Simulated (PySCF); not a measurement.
Compound: C2H8AlBCl2O.
Atom-mapped SMILES: `[CH3:1][O+:2]([AlH3-:3])[CH2:4][B:5]([Cl:6])[Cl:7]` (hydrogens: H8, H9, H10 on C1; H11, H12, H13 on Al3; H14, H15 on C4)

Torsions of this conformer, `[CH3:1][O+:2]([AlH3-:3])[CH2:4][B:5]([Cl:6])[Cl:7]`: C1–O2–C4–B5 -81°, O2–C4–B5–Cl6 176°.

The closed-shell ground state was solved at several levels (PySCF, density fitting, gas phase, non-relativistic). The structure is a single PBE0-D3(BJ)/def2-SVP conformer in the gas phase; no vibrational or solvent corrections.

```tsv
level	basis functions	total energy (Eh)	HOMO (eV)	LUMO (eV)	gap (eV)	dipole (D)
CAM-B3LYP/def2-SVPD	225	-1343.4576	-8.75	-0.86	7.89	4.79
CAM-B3LYP/pcSseg-1	180	-1343.8741	-8.75	-0.80	7.95	4.97
```

Problem. Estimate the row for PBE0/pcSseg-1, a basis of 180 functions; the other rows only guide the guess.

Solution. Total energy -1343.2868 Eh, HOMO -7.37 eV, LUMO -1.98 eV, gap 5.39 eV, dipole 4.90 D.

Problem. Over all these levels, which gives the widest orbital gap and which the narrowest?

Solution. CAM-B3LYP/pcSseg-1 (range-separated hybrid) has the widest, 7.95 eV, and PBE0/pcSseg-1 (global hybrid, 25 % exact exchange) the narrowest, 5.39 eV. The two share the basis. From the narrowest to the widest the HOMO moves by -1.38 eV and the LUMO by +1.18 eV.

Problem. How far do the dipole and the HOMO energy spread over the levels?

Solution. The dipole runs from 4.79 to 4.97 D (mean 4.89 D) and the HOMO from -8.75 to -7.37 eV.

Wall-clock times with 15 atoms in the input: PBE0/pcSseg-1 NMR shielding, 40 s; CAM-B3LYP/pcSseg-1 NMR shielding, 47 s; TDDFT CAM-B3LYP/def2-SVPD, 4.4 min. They ran on one thread of AMD EPYC 7R43. This isn't a like-for-like benchmark. The hosts were shared with other jobs, which can slow a run.
